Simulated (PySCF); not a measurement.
Ranking problems on computed properties.

Species are written as SMILES; each is one conformer at its optimised geometry, gas phase, non-relativistic unless stated; the electronic structure was computed with PySCF and density fitting.

The conformers computed, where there is a choice (atom-mapped SMILES and torsion angles):
- `[SiH3:1][SiH2:2][SiH2:3][CH2:4][Cl:5]`: Si1–Si2–Si3–C4 43°, Si2–Si3–C4–Cl5 52°
- `[SiH3:1][CH:2]([SiH3:3])[SiH2:4][Cl:5]`: Si1–C2–Si4–Cl5 38°
- `[CH3:1][SiH2:2][SiH2:3][SiH2:4][Cl:5]`: C1–Si2–Si3–Si4 41°, Si2–Si3–Si4–Cl5 44°
- `[H]/[N:1]=[C:2]\[CH:3]1[CH2:4][SiH2:5][CH2:6]1`: N1–C2–C3–C4 -125°
- `[CH2:1]=[C:2]/[CH:3]=[C:4](\[F:5])[C:6](=[CH2:7])[Cl:8]`: C3–C4–C6–C7 180°
- `[O:1]=[CH:2][O:3][c:4]1[cH:5][cH:6][cH:7][c:8]([F:9])[cH:10]1`: O1–C2–O3–C4 1°, C2–O3–C4–C5 20°
- `[CH3:1][N:2]([CH3:3])[C:4](=[O:5])[CH2:6][O:7][CH:8]=[O:9]`: C1–N2–C4–O5 -4°, N2–C4–C6–O7 -173°, C4–C6–O7–C8 71°, C6–O7–C8–O9 8°
- `[O:1]=[C:2]1[O:3][CH2:4][O:5][C:6]=[C:7]1[SiH2:8][F:9]`: C6–C7–Si8–F9 83°

The conformers of `[CH2]O[C@@H]1OCO[C@@H]1C` [doublet state] and `[CH2][C@@H]1OCO[C@@H]1OC` [doublet state] aren't listed.

Question: Rank by HOMO energy, lowest first (B3LYP/def2-SVPD at PBE0-D3(BJ)/def2-SVP geometries).
A. `C[SiH2][SiH2][SiH2]Cl`
B. `[SiH3]C([SiH3])([SiH3])Cl`
C. `[SiH3][SiH2][SiH2]CCl`
D. `[SiH3]C([SiH3])[SiH2]Cl`

Answer: D (-8.51 eV), B (-8.01 eV), C (-7.79 eV), A (-7.65 eV).

By how much do the two ends of that ranking differ?

By 0.86 eV, between `C[SiH2][SiH2][SiH2]Cl` and `[SiH3]C([SiH3])[SiH2]Cl`.

Question: Rank by vertical ionisation energy, highest first (ΔSCF B3LYP/def2-SVPD at PBE0-D3(BJ)/def2-SVP geometries).
A. `C(Cl)[SiH2][SiH2][SiH3]`
B. `[SiH3]C([SiH3])([SiH3])Cl`
C. `[SiH3]C([SiH2]Cl)[SiH3]`
D. `C[SiH2][SiH2][SiH2]Cl`

Answer: C (10.39 eV), B (10.02 eV), A (9.71 eV), D (9.55 eV).

Question: Rank by smallest rotational constant, highest first (GFN2-xTB).
A. `CN(C)C(=O)COC=O`
B. `O=COC1=CC=CC(F)=C1`
C. `[CH2]C#Cc1cc(Cl)on1` [radical]
D. `C=[C]/C=C(\F)C(=C)Cl` [radical]
E. `[H]/N=[C]\C1C[SiH2]C1` [radical]

Answer: E (1.567 GHz), A (0.955 GHz), D (0.766 GHz), B (0.669 GHz), C (0.528 GHz).

By how much do the two ends of that ranking differ?

By 1.039 GHz, between `[H]/N=[C]\C1C[SiH2]C1` [doublet state] and `[CH2]C#Cc1cc(Cl)on1` [doublet state].

Question: Rank by isotropic g value, highest first (unrestricted B3LYP/pcH-1, mean-field spin–orbit at GFN2-xTB geometries).
A. `O=C1OCO[C]=C1[SiH2]F` [radical]
B. `O1CO[C@@H]([CH2])[C@H]1OC` [radical]
C. `[CH2]O[C@@H]1OCO[C@@H]1C` [radical]
D. `[CH2]C#Cc1cc(Cl)on1` [radical]

Answer: C (2.00329), D (2.00307), B (2.00263), A (2.00235).

Run times: 12 timed runs behind this (inputs of 12 to 18 atoms) took 45 s to 5.5 min of wall time each (median 78 s), on one thread of various Arm Neoverse and Intel Xeon processors. Of these: TDDFT PBE0/def2-SVPD (2 runs, 15 to 18 atoms), 45 to 79 s each; TDDFT B3LYP/def2-SVPD (4 runs, 14 atoms), 53 s to 5.5 min each. The times give a sense of scale, and aren't a controlled comparison. The hosts were shared with other jobs, which can slow a run.
